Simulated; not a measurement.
Effect of the nuclear size on neutral roentgenium, [Rn] 5f14 6d10 7s1. Method: Dirac Kohn-Sham, PBE, spin-unpolarised, spherical densities, finite nucleus; Fermi nuclear charge, rms radius 6.05 fm; computed with a radial shooting solver on a logarithmic mesh with Libxc functionals. The rms radius is varied about that value; shifts are against it.

| rms radius (fm) | total energy shift (eV) | density at nucleus (e/bohr^3) | 1s1/2 shift (meV) | 2s1/2 shift (meV) | 6s1/2 shift (meV) | 6p1/2 shift (meV) | 7s1/2 shift (meV) | 6d5/2 shift (meV) | 7p1/2 (empty) shift (meV) |
|---|---|---|---|---|---|---|---|---|---|
| 5.2412 | -614 | 3.644e+07 | -220000 | -46300 | -230 | -32.8 | -24.3 | 4.33 | -0.972 |
| 5.5317 | -395 | 3.47e+07 | -141000 | -29800 | -148 | -21.1 | -15.6 | 2.79 | -0.627 |
| 6.0522 | 0 | 3.199e+07 | 0.000 | 0.000 | 0.000 | 0.000 | 0.000 | 0.000 | 0.000 |
| 6.3548 | 232 | 3.06e+07 | 82800 | 17400 | 86.3 | 12.4 | 9.12 | -1.63 | 0.369 |
| 7.1113 | 815 | 2.763e+07 | 292000 | 61300 | 303 | 43.9 | 32.0 | -5.74 | 1.31 |

Slopes of the eigenvalues against <r^2> in GHz/fm^2, as finite differences over the two radii next to the reference (eigenvalue slopes, not the field-shift constants of lines): 1s1/2 5540000, 2s1/2 1170000, 6s1/2 5780, 6p1/2 830, 7s1/2 611, 6d5/2 -109, 7p1/2 (empty) 24.6.

Time and hardware: 5 timed runs behind this took 0.18 to 0.19 s of wall time each (median 0.18 s), on one thread (processor not recorded).
